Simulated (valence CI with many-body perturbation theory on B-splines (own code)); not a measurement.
# Questions on Pa68+

Calculated by configuration interaction combined with many-body perturbation theory (CI+MBPT): five valence electrons over a frozen Dirac-Fock core [Ar], radial functions for each j: 7 s, 7 p, 8 d, 6 f, 4 g, 1 h, with the one-electron correlation potential Σ1 (screened to all orders), the two-electron term Σ2, the three-electron term Σ3, Breit, model QED; selected single and double excitations, second order for the rest, scaled by the run's own slope (own B-spline code, finite nucleus).

No measured spectrum was set against this ion. As an estimate, large intervals hold to a few tenths of a per cent, small ones and those within an open d or f shell to about a per cent. The list stops below the first excitations out of the core. Only levels of the ground parity were solved; by the run's estimate the other parity begins above the list, which can be wrong where configurations are misplaced.

Levels are named by their leading jj configuration (3d3/2^4 stands for four electrons in 3d with j = 3/2), which in mixed levels can hold well under half, so a name can repeat and another be missing.

Rates and lifetimes use the calculated energies. Strong lines usually hold to 10 to 20 %, long lifetimes can be off by a factor of two.

(1) What is the ground level?

(2) How well does LS coupling describe the low levels?

(3) What is the ionisation energy?

## Answers

(1) (3d3/2^4 3d5/2) J=5/2, composition 28 % 3d⁵ ²D + 22 % 3d⁵ ⁴P + 20 % 3d⁵ ²F, g = 1.218.

(2) Among the lowest 10 levels the leading LS term, summed over configurations, holds 39 % on average. For single configurations the figures are 39 % in LS and 99 % in jj coupling. Terms mix most in the J = 5/2 level at 0 cm⁻¹, where the leading one holds 28 %.

(3) 8035.2 eV; NIST lists 8040 ± 50 eV (theoretical).

Run time: a run of the calculation behind this took 57 s of wall time on one thread of Arm Neoverse N1. The host was shared with other jobs, which can slow a run.
